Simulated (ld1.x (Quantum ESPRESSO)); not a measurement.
**LDA (PZ) TM dataset for actinium (Ac), fully relativistic all-electron reference.**

ld1.x (Quantum ESPRESSO) 7.5 was run on this input:

```
&input
   title='Ac', zed=89., rel=2, dft='PZ', iswitch=3,
   config='[Rn] 5f-2 6d1 7s2 7p0', rel_dist='average',
   nld=7, rlderiv=4.55, eminld=-3.0, emaxld=5.0, deld=0.02
 /
 &inputp
   pseudotype=2, tm=.true., lloc=2,
   nlcc=.true., new_core_ps=.true.,
   file_pseudopw='Ac.UPF', file_wfcaegen='ae.wfc', file_wfcncgen='nc.wfc', file_beta='beta', file_chi='chi'
 /
4
7S  1  0   2.00   0.00  3.45  3.45  0.0
6P  2  1   6.00   0.00  1.85  1.85  0.0
5F  4  3  -2.00  -0.05  3.35  3.35  0.0
6D  3  2   1.00   0.00  4.20  4.20  0.0
 &test
   configts(1)='6p6 6d1 7s2 7p0'
 /
```

Command:

```bash
ld1.x < Ac.in > Ac.out
```

Resulting log (shortened: banner, matrices, multipoles, cross overlaps and the repeated all-electron block are left out):

```
Program LD1 v.7.5
 classical turning point too close to mesh           7           0          -1
 classical turning point too close to mesh           7           1           1
 classical turning point too close to mesh           7           1          -2
     --------------------------- All-electron run ----------------------------

     Ac
     dirac relativistic calculation

     atomic number is 89.00
     dft =PZ   lsd =0 sic =0 latt =0  beta=0.20 tr2=1.0E-14
     Exchange-correlation= PZ
                           (   1   1   0   0   0   0   0)
     mesh =1289 r(mesh) = 100.62127 a.u. xmin = -7.00 dx = 0.01250
     1 Ry =  13.60569312 eV, c = 137.03599908

     n l j   nl                  e(Ry)          e(Ha)          e(eV)
     Spin orbit split results
     1 0 0.5 1S 1( 2.00)     -7850.4604     -3925.2302   -106810.9547
     2 0 0.5 2S 1( 2.00)     -1447.7764      -723.8882    -19698.0012
     2 1 0.5 2P 1( 2.00)     -1394.6308      -697.3154    -18974.9187
     2 1 1.5 2P 1( 4.00)     -1155.9032      -577.9516    -15726.8644
     3 0 0.5 3S 1( 2.00)      -360.9084      -180.4542     -4910.4085
     3 1 0.5 3P 1( 2.00)      -336.7830      -168.3915     -4582.1661
     3 1 1.5 3P 1( 4.00)      -282.2788      -141.1394     -3840.5981
     4 0 0.5 4S 1( 2.00)       -89.5837       -44.7918     -1218.8478
     4 1 0.5 4P 1( 2.00)       -78.8432       -39.4216     -1072.7165
     4 1 1.5 4P 1( 4.00)       -64.8616       -32.4308      -882.4874
     3 2 1.5 3D 1( 4.00)      -243.5744      -121.7872     -3313.9985
     3 2 2.5 3D 1( 6.00)      -232.3273      -116.1636     -3160.9739
     5 0 0.5 5S 1( 2.00)       -19.2291        -9.6146      -261.6256
     5 1 0.5 5P 1( 2.00)       -15.1795        -7.5898      -206.5278
     5 1 1.5 5P 1( 4.00)       -12.0215        -6.0108      -163.5611
     4 2 1.5 4D 1( 4.00)       -47.6084       -23.8042      -647.7452
     4 2 2.5 4D 1( 6.00)       -45.0173       -22.5087      -612.4920
     6 0 0.5 6S 1( 2.00)        -2.9821        -1.4910       -40.5735
     5 2 1.5 5D 1( 4.00)        -6.1310        -3.0655       -83.4166
     5 2 2.5 5D 1( 6.00)        -5.6750        -2.8375       -77.2125
     4 3 2.5 4F 1( 6.00)       -22.3834       -11.1917      -304.5418
     4 3 3.5 4F 1( 8.00)       -21.7307       -10.8654      -295.6617
     6 1 0.5 6P 1( 2.00)        -1.8576        -0.9288       -25.2740
     6 1 1.5 6P 1( 4.00)        -1.3585        -0.6792       -18.4832
     6 2 1.5 6D 1( 0.40)        -0.1918        -0.0959        -2.6100
     6 2 2.5 6D 1( 0.60)        -0.1637        -0.0819        -2.2279
     7 0 0.5 7S 1( 2.00)        -0.3005        -0.1503        -4.0890
     7 1 0.5 7P 1( 0.00)        -0.1216        -0.0608        -1.6542
     7 1 1.5 7P 1( 0.00)        -0.0831        -0.0415        -1.1300
     Averaged results
     1 0     1S 1( 2.00)     -7850.4604     -3925.2302   -106810.9547
     2 0     2S 1( 2.00)     -1447.7764      -723.8882    -19698.0012
     2 1     2P 1( 6.00)     -1235.4791      -617.7395    -16809.5492
     3 0     3S 1( 2.00)      -360.9084      -180.4542     -4910.4085
     3 1     3P 1( 6.00)      -300.4468      -150.2234     -4087.7874
     4 0     4S 1( 2.00)       -89.5837       -44.7918     -1218.8478
     4 1     4P 1( 6.00)       -69.5222       -34.7611      -945.8971
     3 2     3D 1(10.00)      -236.8261      -118.4131     -3222.1837
     5 0     5S 1( 2.00)       -19.2291        -9.6146      -261.6256
     5 1     5P 1( 6.00)       -13.0742        -6.5371      -177.8833
     4 2     4D 1(10.00)       -46.0538       -23.0269      -626.5933
     6 0     6S 1( 2.00)        -2.9821        -1.4910       -40.5735
     5 2     5D 1(10.00)        -5.8574        -2.9287       -79.6941
     4 3     4F 1(14.00)       -22.0105       -11.0052      -299.4675
     6 1     6P 1( 6.00)        -1.5249        -0.7624       -20.7468
     6 2     6D 1( 1.00)        -0.1750        -0.0875        -2.3807
     7 0     7S 1( 2.00)        -0.3005        -0.1503        -4.0890
     7 1     7P 1( 0.00)        -0.0959        -0.0479        -1.3047

     final scf error:  8.2E-15 reached in  32 iterations

     Etot =  -51545.831627 Ry,  -25772.915813 Ha, -701316.766886 eV

     Ekin =   62154.501011 Ry,   31077.250505 Ha,  845655.066963 eV
     Encl = -132200.041526 Ry,  -66100.020763 Ha,-1798673.195847 eV
     Eh   =   19374.270517 Ry,    9687.135258 Ha,  263600.379130 eV
     Exc  =    -874.561628 Ry,    -437.280814 Ha,  -11899.017132 eV

     normalization and overlap integrals

     s(1S/1S) =  1.000000  <r> =   0.0143  <r2> =    0.0003  r(max) =   0.0086
     s(2S/2S) =  1.000000  <r> =   0.0594  <r2> =    0.0043  r(max) =   0.0510
     s(2P/2P) =  1.000000  <r> =   0.0483  <r2> =    0.0030  r(max) =   0.0373
     s(2P/2P) =  1.000000  <r> =   0.0582  <r2> =    0.0041  r(max) =   0.0456
     s(3S/3S) =  1.000000  <r> =   0.1547  <r2> =    0.0275  r(max) =   0.1439
     s(3P/3P) =  1.000000  <r> =   0.1456  <r2> =    0.0248  r(max) =   0.1335
     s(3P/3P) =  1.000000  <r> =   0.1633  <r2> =    0.0310  r(max) =   0.1513
     s(4S/4S) =  1.000000  <r> =   0.3377  <r2> =    0.1289  r(max) =   0.3203
     s(4P/4P) =  1.000000  <r> =   0.3366  <r2> =    0.1291  r(max) =   0.3163
     s(4P/4P) =  1.000000  <r> =   0.3727  <r2> =    0.1578  r(max) =   0.3495
     s(3D/3D) =  1.000000  <r> =   0.1411  <r2> =    0.0234  r(max) =   0.1164
     s(3D/3D) =  1.000000  <r> =   0.1464  <r2> =    0.0250  r(max) =   0.1208
     s(5S/5S) =  1.000000  <r> =   0.7143  <r2> =    0.5708  r(max) =   0.6780
     s(5P/5P) =  1.000000  <r> =   0.7474  <r2> =    0.6277  r(max) =   0.6951
     s(5P/5P) =  1.000000  <r> =   0.8282  <r2> =    0.7704  r(max) =   0.7683
     s(4D/4D) =  1.000000  <r> =   0.3712  <r2> =    0.1589  r(max) =   0.3409
     s(4D/4D) =  1.000000  <r> =   0.3822  <r2> =    0.1682  r(max) =   0.3495
     s(6S/6S) =  1.000000  <r> =   1.6005  <r2> =    2.8629  r(max) =   1.4533
     s(5D/5D) =  1.000000  <r> =   0.9452  <r2> =    1.0165  r(max) =   0.8491
     s(5D/5D) =  1.000000  <r> =   0.9751  <r2> =    1.0819  r(max) =   0.8705
     s(4F/4F) =  1.000000  <r> =   0.3762  <r2> =    0.1666  r(max) =   0.3009
     s(4F/4F) =  1.000000  <r> =   0.3817  <r2> =    0.1715  r(max) =   0.3046
     s(6P/6P) =  1.000000  <r> =   1.8069  <r2> =    3.6744  r(max) =   1.6062
     s(6P/6P) =  1.000000  <r> =   2.0507  <r2> =    4.7428  r(max) =   1.7974
     s(6D/6D) =  1.000000  <r> =   3.4293  <r2> =   13.9829  r(max) =   2.6153
     s(6D/6D) =  1.000000  <r> =   3.6325  <r2> =   15.7284  r(max) =   2.7152
     s(7S/7S) =  1.000000  <r> =   4.3097  <r2> =   20.9461  r(max) =   3.7112
     s(7P/7P) =  1.000000  <r> =   5.6149  <r2> =   35.9090  r(max) =   4.7061
     s(7P/7P) =  1.000000  <r> =   6.4411  <r2> =   47.2944  r(max) =   5.3998

     ------------------------ End of All-electron run ------------------------

     --------------------- Generating NC pseudopotential ---------------------

      Generating local pot.: lloc=2, j= 1.50, matching radius rcloc =   4.2000

      Generating local pot.: lloc=2, j= 2.50, matching radius rcloc =   4.2000

      Computing core charge for nlcc:

       r > 1.42 : true rho core
      Core charge pseudized with two Bessel functions
      Integrated core pseudo-charge :  20.19

     Fully relativistic calculation: |psi|^2

     Wfc 7S LC norm =  0.99996723 SC norm =  0.00003171 missing  0.00000107

     Wfc 6P LC norm =  0.99980874 SC norm =  0.00019126 missing  0.00000000

     Wfc 6P LC norm =  0.99985066 SC norm =  0.00014929 missing  0.00000004

      Wfc   7S  rcut= 3.443  Using Troullier-Martins method

      Wfc   6P  rcut= 1.843  Using Troullier-Martins method

      Wfc   6P  rcut= 1.843  Using Troullier-Martins method

      Wfc   5F  rcut= 3.358  Using Troullier-Martins method

      Wfc   5F  rcut= 3.358  Using Troullier-Martins method

     ------------------- End of pseudopotential generation -------------------

 classical turning point too close to mesh           7           0          -1
 classical turning point too close to mesh           7           1           1
 classical turning point too close to mesh           7           1          -2
     Computing logarithmic derivative in   4.56142
     Computing logarithmic derivative in   4.56142
     Computing the partial wave expansion
     R is outside the sphere for l=    0 j= 0.50
     R is outside the sphere for l=    1 j= 0.50
     R is outside the sphere for l=    1 j= 1.50
       no projector for channel:   2
       no projector for channel:   2
     R is outside the sphere for l=    3 j= 2.50
     R is outside the sphere for l=    3 j= 3.50

     ---------------------- Testing the pseudopotential ----------------------

     Ac
     dirac relativistic calculation

     atomic number is 89.00   valence charge is  9.00
     dft =PZ   lsd =0 sic =0 latt =0  beta=0.20 tr2=1.0E-14
     mesh =1289 r(mesh) = 100.62127 xmin = -7.00 dx = 0.01250

     n l  j  nl             e AE (Ry)       e PS (Ry)    De AE-PS (Ry)
     2 1 0.5 6P   1( 2.00)       -1.85761       -1.85761       -0.00000
     2 1 1.5 6P   1( 4.00)       -1.35849       -1.35850        0.00001
     3 2 1.5 6D   1( 0.40)       -0.19183       -0.17439       -0.01744  !
     3 2 2.5 6D   1( 0.60)       -0.16375       -0.17439        0.01064  !
     1 0 0.5 7S   1( 2.00)       -0.30053       -0.30053        0.00000
     3 1 0.5 7P   1( 0.00)       -0.12158       -0.12181        0.00023
     3 1 1.5 7P   1( 0.00)       -0.08305       -0.08508        0.00202

     eps = 9.4E-15  iter = 12

     Etot =  -51545.831627 Ry,  -25772.915813 Ha, -701316.766886 eV
     Etotps =   -77.098505 Ry,     -38.549252 Ha,   -1048.978595 eV

     Ekin =      10.466151 Ry,       5.233075 Ha,     142.399238 eV
     Encl =     -64.937581 Ry,     -32.468791 Ha,    -883.520805 eV
     Ehrt =      28.169938 Ry,      14.084969 Ha,     383.271535 eV
     Ecxc =     -47.677610 Ry,     -23.838805 Ha,    -648.686929 eV
     (Ecc =     -40.027008 Ry,     -20.013504 Ha,    -544.595182 eV)
     Epseu=      -3.119403 Ry,      -1.559701 Ha,     -42.441635 eV

     ---------------------- End of pseudopotential test ----------------------
```

Note: ghost state, extra bound levels that the all-electron valence spectrum of the same l lacks: s at -7.4 eV. A true bound ghost makes a file unfit for plane-wave use.

Generation and configuration tests took about 2.1 s on one core of a shared server CPU.
